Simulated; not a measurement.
The aim was a calculation of CH₅AlO₂, charge +1, doublet, geometry from GFN2-xTB (such geometries of metal compounds can be far from the true shape) (a state made from the parent by changing its charge; the spin is typed, not shown lowest) with MP2/3-21G run with an electronic-structure code.

The input:
Input:
```yaml
crystal:
  periodic: [false, false, false]
  atoms:
    - {symbol: Al, position_ang: [0.17618964, 0.16585162, 0.01209088]}
    - {symbol: C, position_ang: [-1.36611586, -1.29259627, -0.09020564]}
    - {symbol: H, position_ang: [-0.95340228, -2.12659349, -0.65619572]}
    - {symbol: H, position_ang: [-2.07484102, -0.65632500, -0.62522785]}
    - {symbol: H, position_ang: [-1.63231993, -1.55004014, 0.93367067]}
    - {symbol: O, position_ang: [-0.33986226, 1.48049779, -0.80667600]}
    - {symbol: H, position_ang: [-0.11474906, 2.36435500, -1.09400626]}
    - {symbol: O, position_ang: [1.41811254, -0.42120532, 0.86289216]}
    - {symbol: H, position_ang: [2.05553972, -0.90622941, 1.37608231]}
basis:
  gaussian:
    orbitals: 3-21G.json
total_charge: 1
magnetization: {spin_polarized: true, initial_magnetization: 1}
correlation: {method: "DLPNO-CCSD(T)"}
```
The basis file holds 3-21G in the JSON format of the Basis Set Exchange.

Output, abridged:

```
Error: YAML parse error: error: line 18 column 23: unknown variant `DLPNO-CCSD(T)`, expected one of mp2, rpa, ccsd, ccsd_t, bccd, bccd_t, ccsdt, ccsdt_q, ccsdt_q_b, ccsdtq, fci, sc_nevpt2, fic_nevpt4_sd, fic_mrcisd_q, fic_mrcisd_q_relaxed
  --> <input>:18:23
   |
16 | total_charge: 1
17 | magnetization: {spin_polarized: true, initial_magnetization: 1}
18 | correlation: {method: "DLPNO-CCSD(T)"}
   |                       ^ unknown variant `DLPNO-CCSD(T)`, expected one of mp2, rpa, ccsd, ccsd_t, bccd, bccd_t, ccsdt, ccsdt_q, ccsdt_q_b, ccsdtq, fci, sc_nevpt2, fic_nevpt4_sd, fic_mrcisd_q, fic_mrcisd_q_relaxed
```

Problem. What went wrong, and how is it mended?

Solution. The input names DLPNO-CCSD(T), another program's keyword for a local coupled-cluster method. It is not among the values the program accepts, and it is a different method from the MP2 that was intended. The program stops before any SCF cycle: `Error: YAML parse error: error: line 18 column 23: unknown variant 'DLPNO-CCSD(T)', expected one of mp2, rpa, ccsd, ccsd_t, bccd, bccd_t, ccsdt, ccsdt_q, ccsdt_q_b, ccsdtq, fci, sc_nevpt2, fic_nevpt4_sd, fic_mrcisd_q, fic_mrcisd_q_relaxed`. Mend: mp2.
```diff
 magnetization: {spin_polarized: true, initial_magnetization: 1}
-correlation: {method: "DLPNO-CCSD(T)"}
+correlation: {method: mp2}
```
The mended run converges to -430.19582 Eh.
